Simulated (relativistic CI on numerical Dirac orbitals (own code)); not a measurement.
## Energy levels of Np XLVI

Calculated at this level of theory: Dirac-Coulomb-Breit CI, separate exchange-only KLI orbitals for each configuration, a model potential for QED, unscaled Slater integrals (own radial code, finite nucleus).

CI space (outside the closed core [Ar] 3d10): 4s²4p⁶4d¹⁰4f², 4s²4p⁶4d⁹4f³, 4s²4p⁶4d¹⁰4f5s, 4s²4p⁵4d¹⁰4f³, 4s²4p⁶4d¹⁰4f5p, 4s²4p⁶4d¹⁰5s², 4s4p⁶4d¹⁰4f³, 4s²4p⁶4d¹⁰4f5d, 4s²4p⁶4d¹⁰5s5p, 4s²4p⁶4d⁹4f²5s, 4s²4p⁶4d¹⁰5p², 4s²4p⁶4d¹⁰5s5d, 4s²4p⁶4d⁹4f5s², 4s²4p⁶4d¹⁰4f5f, 4s²4p⁶4d⁹4f²5p, 4p⁶4d¹⁰4f⁴. Levels of other configurations are missing.

The lowest level is 4s²4p⁶4d¹⁰4f² ³H4, with 81 % of that term; Hund's rules for 4s²4p⁶4d¹⁰4f² give ³H with J = 4, in agreement.

```
No.  Configuration  Term  J   E (eV)    %  Next component (%)        jj configuration (%)
  1  4s²4p⁶4d¹⁰4f²    ³H  4    0.000   81               17 ¹G                4f5/2^2 (99)
  2  4s²4p⁶4d¹⁰4f²    ³F  2    4.581   72               25 ¹D                4f5/2^2 (97)
  3  4s²4p⁶4d¹⁰4f²    ³H  5   15.207  100                               4f5/2 4f7/2 (100)
  4  4s²4p⁶4d¹⁰4f²    ³P  0   16.999   78               22 ¹S                4f5/2^2 (95)
  5  4s²4p⁶4d¹⁰4f²    ¹G  4   17.641   44               40 ³F            4f5/2 4f7/2 (99)
  6  4s²4p⁶4d¹⁰4f²    ³F  3   17.943  100                               4f5/2 4f7/2 (100)
  7  4s²4p⁶4d¹⁰4f²    ¹I  6   23.080   51               49 ³H            4f5/2 4f7/2 (85)
  8  4s²4p⁶4d¹⁰4f²    ³P  2   24.270   48               30 ¹D            4f5/2 4f7/2 (95)
  9  4s²4p⁶4d¹⁰4f²    ³P  1   27.695  100                               4f5/2 4f7/2 (100)
 10  4s²4p⁶4d¹⁰4f²    ³F  4   34.006   59               38 ¹G               4f7/2^2 (100)
 11  4s²4p⁶4d¹⁰4f²    ³H  6   34.328   51               49 ¹I                4f7/2^2 (85)
 12  4s²4p⁶4d¹⁰4f²    ³P  2   41.214   49               45 ¹D                4f7/2^2 (98)
 13  4s²4p⁶4d¹⁰4f²    ¹S  0   54.888   78               22 ³P                4f7/2^2 (95)
 14   4s²4p⁶4d⁹4f³   ⁵H°  4  293.696   29              20 ³G°        4d5/2^5 4f5/2^3 (94)
 15   4s²4p⁶4d⁹4f³   ⁵H°  3  294.075   41              26 ⁵G°        4d5/2^5 4f5/2^3 (87)
 16   4s²4p⁶4d⁹4f³   ⁵G°  2  295.145   76              22 ³F°        4d5/2^5 4f5/2^3 (87)
 17   4s²4p⁶4d⁹4f³   ⁵I°  5  296.573   24              21 ³H°        4d5/2^5 4f5/2^3 (93)
 18   4s²4p⁶4d⁹4f³   ³D°  2  299.138   27              19 ⁵F°        4d5/2^5 4f5/2^3 (92)
 19   4s²4p⁶4d⁹4f³   ³L°  7  299.199   36              22 ⁵L°        4d5/2^5 4f5/2^3 (95)
 20   4s²4p⁶4d⁹4f³   ⁵K°  6  299.203   23              22 ³K°        4d5/2^5 4f5/2^3 (95)
 21   4s²4p⁶4d⁹4f³   ⁵D°  1  300.772   28              23 ³P°        4d5/2^5 4f5/2^3 (90)
 22   4s²4p⁶4d⁹4f³   ³G°  4  303.167   24              19 ³F°        4d5/2^5 4f5/2^3 (90)
 23   4s²4p⁶4d⁹4f³   ³F°  3  304.850   24              20 ³D°        4d5/2^5 4f5/2^3 (86)
 24   4s²4p⁶4d⁹4f³   ⁵D°  0  305.853   67              31 ³P°        4d5/2^5 4f5/2^3 (76)
 25   4s²4p⁶4d⁹4f³   ⁵H°  5  307.227   40              21 ⁵G°  4d5/2^5 4f5/2^2 4f7/2 (92)
 26   4s²4p⁶4d⁹4f³   ⁵G°  4  309.281   23              15 ³F°  4d5/2^5 4f5/2^2 4f7/2 (87)
 27   4s²4p⁶4d⁹4f³   ⁵I°  6  309.828   35              32 ⁵H°  4d5/2^5 4f5/2^2 4f7/2 (88)
 28   4s²4p⁶4d⁹4f³   ⁵G°  3  309.944   39              16 ⁵D°  4d5/2^5 4f5/2^2 4f7/2 (79)
 29   4s²4p⁶4d⁹4f³   ⁵D°  3  310.086   27              18 ⁵G°  4d5/2^5 4f5/2^2 4f7/2 (89)
 30   4s²4p⁶4d⁹4f³   ³H°  4  310.120   39              22 ⁵G°  4d5/2^5 4f5/2^2 4f7/2 (94)
```

Energies count from the lowest computed level; ° marks odd parity. Filled j subshells are mostly left out of the jj labels.

The mean weight of the leading LS term, summed over parents, in these 30 levels is 50 %, and that of the leading jj configuration (from the same eigenvectors) 92 %, so the LS labels are nominal.

At this charge energies of transitions that change n are usually good to better than 1 %, and those within a shell (Δn = 0) to a few per cent.

LS names give the leading component of a level, which can be under half, so a name can repeat, a term be missing and a line seem to break the LS rules.

Timing: the calculation behind this took 1.1 s (wall time) on one thread (processor not recorded).
